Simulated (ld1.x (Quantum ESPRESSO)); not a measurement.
Building the PAW potential for Cm (PBE, scalar-relativistic).

| Item | Value |
| --- | --- |
| Element | Cm |
| Generator | ld1.x (Quantum ESPRESSO) 7.5 |
| Type | PAW |
| Functional | PBE |
| Relativity | scalar-relativistic |
| Frozen core | [Xe] 4f14 5d10 |
| Valence charge | 18 |
| Reference configuration | 5f7 6s2 6p6 6d1 7s1.5 7p0 (charge +0.5) |
| Partial waves | 6s (bound): rcut 1.85, rcutus 1.95 bohr; 7s (bound): rcut 1.85, rcutus 1.95 bohr; 6p (bound): rcut 2.45, rcutus 3.25 bohr; 7p (bound, empty): rcut 2.45, rcutus 3.25 bohr; 6d (bound): rcut 2.30, rcutus 2.70 bohr; 6d channel at 4.1 Ry: rcut 2.30, rcutus 2.70 bohr; 5f (bound): rcut 0.90, rcutus 1.15 bohr; 5f channel at 0.6 Ry: rcut 0.90, rcutus 1.15 bohr |
| Local potential | all-electron potential smoothed inside 3.20 bohr (lloc = -1) |
| Core correction | a·sin(br)/r model core inside 0.55 bohr |
| Augmentation charge | BESSEL, radius 0.90 bohr |

All-electron outer shells of the reference configuration (PBE, scalar-relativistic, ld1.x):

```tsv
shell	level (eV)	outermost node (bohr)	outermost maximum (bohr)
5p	-250.55	0.38	0.65
5d	-124.10	0.40	0.73
6s	-59.12	0.72	1.23
6p	-29.02	0.82	1.49
5f	-9.86	0.40	0.91
7s	-7.12	1.60	3.19
6d	-4.79	0.98	2.22
7p	-3.19	2.05	4.47
```

(1) Estimate the cutoffs (Ry, on a coarse ladder) from which the occupation-weighted sum of valence levels, in a spherical-Bessel basis at the reference potential, stays within 10 and 1 mRy of its value at 400 Ry.

(2) What does a ghost test show?

(3) Is the overlap operator S = 1 + Σ q|β⟩⟨β| positive definite (Bessel basis up to 400 Ry)?

(4) Which valence shell sets the plane-wave cutoff?

Answers

(1) 140 Ry and 230 Ry.

(2) No extra level below or beside the all-electron valence levels (s, p, d, f tested).

(3) Yes: its lowest eigenvalue is 0.09 (p channel).

(4) 5f: its level needs 160 Ry to come within 1 mRy, against 18 Ry for 7s.

Test run stopped at test 1 of 7 (negative rho).

The calculation behind this took 2.5 s (wall time) on one thread (processor not recorded).
